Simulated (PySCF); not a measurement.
Species: 6-methylbenzo[b]thiophene, C9H8S.
SMILES with atom numbers: `[CH3:1][c:2]1[cH:3][cH:4][c:5]2[cH:6][cH:7][s:8][c:9]2[cH:10]1` (hydrogens: H11, H12, H13 on C1; H14 on C3; H15 on C4; H16 on C6; H17 on C7; H18 on C10)

The same species was optimised twice, with GFN2-xTB and with PBE0-D3(BJ)/def2-SVP (PySCF), and the same property calculations (PySCF, gas phase) were run on both structures.

```
   coordinate  GFN2-xTB  PBE0-D3(BJ)/def2-SVP  change
   C9–C10 (Å)     1.385                 1.398  +0.013
    C6–C7 (Å)     1.348                 1.360  +0.012
    C2–C3 (Å)     1.400                 1.412  +0.012
    C4–C5 (Å)     1.395                 1.406  +0.011
    C5–C6 (Å)     1.427                 1.437  +0.010
    C3–C4 (Å)     1.376                 1.384  +0.008
   C2–C10 (Å)     1.384                 1.392  +0.008
    C5–C9 (Å)     1.407                 1.415  +0.008
    C1–C2 (Å)     1.499                 1.502  +0.003
    S8–C9 (Å)     1.742                 1.739  -0.003
    C7–S8 (Å)     1.734                 1.734   0.000
 C7–S8–C9 (°)      90.7                  91.3    +0.6
C3–C2–C10 (°)     119.4                 118.9    -0.5
C1–C2–C10 (°)     120.3                 120.6    +0.3
C2–C10–C9 (°)     119.1                 119.4    +0.3
 C4–C5–C6 (°)     129.7                 130.0    +0.3
 C6–C7–S8 (°)     113.6                 113.2    -0.4
 C4–C5–C9 (°)     118.4                 118.2    -0.2
 C3–C4–C5 (°)     119.6                 119.8    +0.2
```

Rotational constants: A = 2689, B = 891.7, C = 672.4 MHz (GFN2-xTB) against A = 2667, B = 880.2, C = 664.6 MHz (PBE0-D3(BJ)/def2-SVP).

On the GFN2-xTB structure: HOMO (eV) -6.27 [PBE0/pcSseg-1]; LUMO (eV) -0.73 [PBE0/pcSseg-1]; dipole (D) 0.70 [PBE0/pcSseg-1]; GIAO shielding of C1 (ppm) 162.7 [PBE0/pcSseg-1]; GIAO shielding of C2 (ppm) 47.8 [PBE0/pcSseg-1]; GIAO shielding of C3 (ppm) 56.4 [PBE0/pcSseg-1]; GIAO shielding of C4 (ppm) 58.0 [PBE0/pcSseg-1]; GIAO shielding of C5 (ppm) 45.6 [PBE0/pcSseg-1]; GIAO shielding of C6 (ppm) 58.7 [PBE0/pcSseg-1]; GIAO shielding of C7 (ppm) 53.1 [PBE0/pcSseg-1]; GIAO shielding of S8 (ppm) 326.8 [PBE0/pcSseg-1].

Problem. What do these properties become on the PBE0-D3(BJ)/def2-SVP structure?

Solution. 
```
                                    property          level  on GFN2-xTB  on PBE0-D3(BJ)/def2-SVP  change
                                   HOMO (eV)  PBE0/pcSseg-1        -6.27                    -6.27    0.00
                                   LUMO (eV)  PBE0/pcSseg-1        -0.73                    -0.79   -0.06
                                  dipole (D)  PBE0/pcSseg-1         0.70                     0.68   -0.02
energy, GFN2-xTB geometry as zero (kcal/mol)  PBE0/pcSseg-1          0.0                     -0.3    -0.3
                  GIAO shielding of C1 (ppm)  PBE0/pcSseg-1        162.7                    161.0    -1.7
                  GIAO shielding of C2 (ppm)  PBE0/pcSseg-1         47.8                     45.7    -2.1
                  GIAO shielding of C3 (ppm)  PBE0/pcSseg-1         56.4                     53.6    -2.8
                  GIAO shielding of C4 (ppm)  PBE0/pcSseg-1         58.0                     55.8    -2.2
                  GIAO shielding of C5 (ppm)  PBE0/pcSseg-1         45.6                     43.7    -1.9
                  GIAO shielding of C6 (ppm)  PBE0/pcSseg-1         58.7                     55.9    -2.8
                  GIAO shielding of C7 (ppm)  PBE0/pcSseg-1         53.1                     50.9    -2.2
                  GIAO shielding of S8 (ppm)  PBE0/pcSseg-1        326.8                    323.8    -3.0
```

The heavy atoms differ by 0.015 Å rms after alignment. Among bonds between heavy atoms C2–C3, C6–C7 and C9–C10 change most and about equally (+0.012 to +0.013 Å). Changes are differences of the printed values. Neither structure is proved a minimum here.

Wall time of the runs with 18 atoms in the input: PBE0/pcSseg-1 NMR shielding (2 runs), 34 to 39 s each; PBE0-D3(BJ)/def2-SVP geometry optimisation, 89 s. They ran on one thread (processor not recorded). This isn't a like-for-like benchmark.
